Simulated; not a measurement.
Computed with an electronic-structure code on PBE0-D4/def2-TZVP structures; ΔE is electronic, products minus reactants. CCSD(T)/CBS adds triple-zeta CCSD(T) − MP2 to the extrapolated MP2 energy (def2 sets, frozen cores). Functionals use def2-TZVPP. For Se outer-core shells are correlated without core-valence functions, which leaves a few kJ/mol of doubt a bond. Scalar relativity is left out up to krypton. One conformer a species, not always the lowest.

Reaction (substitution at a C–Se bond): `C[Se]CN` + `CBS` → `CBSCN` + `C[SeH]`

| species | PBE0-D4 energy (Eh) |
| --- | --- |
| `C[Se]CN` | -2536.33882 |
| `CBS` | -463.99690 |
| `CBSCN` | -558.59213 |
| `C[SeH]` | -2441.74215 |

Problem. Work out ΔE.

Solution. ΔE = (-558.59213) + (-2441.74215) − (-2536.33882) − (-463.99690) = 0.00144 Eh = +0.04 eV. CCSD(T)/CBS gives +0.06 eV.

Largest T1 diagnostic among the species: 0.013.

In def2-TZVPP, CCSD(T) changes the Hartree–Fock value by +0.03 eV (the triples alone add −0.00 eV) and MP2 changes it by +0.05 eV.

Wall times of runs on species here: PBE0-D4/def2-TZVP vibrational analysis (2 runs), 43 to 62 s each. They ran on 2 threads (processor not recorded). Development build of the program.
